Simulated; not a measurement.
Atomisation energy: 6 cases among radicals of silicon compounds with O, N or halogens, in kcal/mol. Structures are relaxed separately at B3LYP-D3(BJ)/def2-TZVP, one conformer each, not searched for the lowest. Correlated levels leave the core frozen unless marked. Open shells are spin-unrestricted. No spin-orbit coupling. Non-relativistic. Atomisation energies are electronic, to ground-state atoms; the column to compare with has the core term from cc-pwCVTZ added, other frozen-core levels have none. The column to compare with is coupled cluster with the program, a level with limits of its own, on species with small T1 and stable references: CCSD(T)/CBS(cc-pV(T+d)Z,cc-pV(Q+d)Z). CBS(X,Y): correlation extrapolated as X^-3; Hartree-Fock from the larger set.

The cases are all of a share (6 cases) of this class's members that had been run, up to Cl and in the lowest spin state found, with this coupled-cluster level, T1 under 0.025 (0.045 for open shells), stable and nearly pure references and no caution of the program. Left out: atoms, ions and triplets as subjects, saddle points, species that the lists mark as multireference, runs with a caution of the program, species with a measured enthalpy of formation or without the core term.

```json
[
 {"species (SMILES)": "[CH2][SiH](C)O[SiH3]", "coupled cluster": "1206.1"},
 {"species (SMILES)": "C[SiH]O[SiH2]C", "coupled cluster": "1215.8"},
 {"species (SMILES)": "C[SiH]O[SiH3]", "coupled cluster": "908.5"},
 {"species (SMILES)": "[SiH3]O[Si](Cl)Cl", "coupled cluster": "640.2"},
 {"species (SMILES)": "N[Si]([O])(O)O", "coupled cluster": "832.3"},
 {"species (SMILES)": "[O][Si]([SiH3])([SiH3])[SiH3]", "coupled cluster": "980.3"}
]
```

Q: How does PBE/def2-TZVPD fare on this set: sign, size and spread of its differences?

A: PBE lies above in 1 of 6 cases and within 1 kcal/mol in 0; its mean signed difference is -6.50, the median -9.45, the mean absolute difference 10.57, and the range -12.5 to 12.2 kcal/mol.
```csv
species (SMILES),difference of PBE/def2-TZVPD
[CH2][SiH](C)O[SiH3],-12.5
C[SiH]O[SiH2]C,-7.6
C[SiH]O[SiH3],-10.4
[SiH3]O[Si](Cl)Cl,-8.5
N[Si]([O])(O)O,12.2
[O][Si]([SiH3])([SiH3])[SiH3],-12.2
```
